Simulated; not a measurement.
One group Y is varied and pulled off as a radical: Y-Sn(N(CH3)2)3. Gas-phase values, no solvent. Each species was relaxed from one start; no search for lower structures was made at this level. In the def2 sets, heavy atoms carry core potentials. Strings in code marks are SMILES.

Level of theory: PBE-D3(BJ)/def2-SVP // PBE0-D3(BJ)/def2-SVP.

A: Y = isopropyl
B: Y = vinyl (`C=[CH][Sn]([N](C)C)([N](C)C)[N](C)C`)
C: Y = phenyl
D: Y = 2,2,2-trifluoroethyl (`C[N](C)[Sn]([CH2]C(F)(F)F)([N](C)C)[N](C)C`)
E: Y = but-3-enyl (`C=CC[CH2][Sn]([N](C)C)([N](C)C)[N](C)C`)
F: Y = methyl (`C[N]([Sn]([N](C)C)([N](C)C)[CH3])C`)

Question: Which member has the highest HOMO?

Answer: A (-4.16 eV); next is B (-4.24 eV).
